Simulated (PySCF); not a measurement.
## Highest orbital energy against ionisation energy along the 6p block

Calculated with PySCF 2.14, no spin-orbit coupling. Each cell gives −ε(HOMO) / ΔSCF in eV; NIST values include spin-orbit coupling, (s) semi-empirical, (t) theoretical.

```csv
species,UHF,LDA,PBE,PBE0,r2SCAN,NIST (lowest levels)
"Tl²⁺ (def2-TZVPPD with the def2 core potential (60 electrons), ECP)",28.407 / 28.154,26.161 / 30.764,25.748 / 30.299,26.634 / 29.951,26.023 / 30.118,29.852
"Pb²⁺ (def2-TZVPPD with the def2 core potential (60 electrons), ECP)",30.098 / 29.764,27.840 / 32.617,27.391 / 32.107,28.332 / 31.758,27.577 / 31.849,31.937
"Bi²⁺ (def2-TZVPPD with the def2 core potential (60 electrons), ECP)",23.314 / 23.041,19.718 / 23.884,19.585 / 23.639,20.694 / 23.663,19.931 / 23.727,25.571
"Po²⁺ (def2-TZVPPD with the def2 core potential (60 electrons), ECP)",25.952 / 25.603,21.945 / 26.368,21.820 / 26.120,23.044 / 26.185,22.235 / 26.276,27.3 ± 0.7 (s)
"At²⁺ (def2-TZVPPD with the def2 core potential (60 electrons), ECP)",28.654 / 28.239,24.180 / 28.855,24.076 / 28.626,25.428 / 28.743,24.590 / 28.888,26.58 ± 0.05 (s)
"Rn²⁺ (def2-TZVPPD with the def2 core potential (60 electrons), ECP)",28.153 / 27.539,24.402 / 29.052,24.180 / 28.680,25.444 / 28.687,24.461 / 28.619,29.4 ± 1 (s)
```

Question: How far is −ε(HOMO) from ΔSCF on average for each method, and why?

Answer: UHF 0.37 eV; LDA -4.55 eV; PBE -4.44 eV; PBE0 -3.24 eV; r2SCAN -4.11 eV. Hartree-Fock orbital energies lack relaxation and so exceed the ΔSCF value; semilocal functionals have convex E(N) from self-interaction, so their HOMO lies far too high; exact exchange moves hybrids part of the way back.
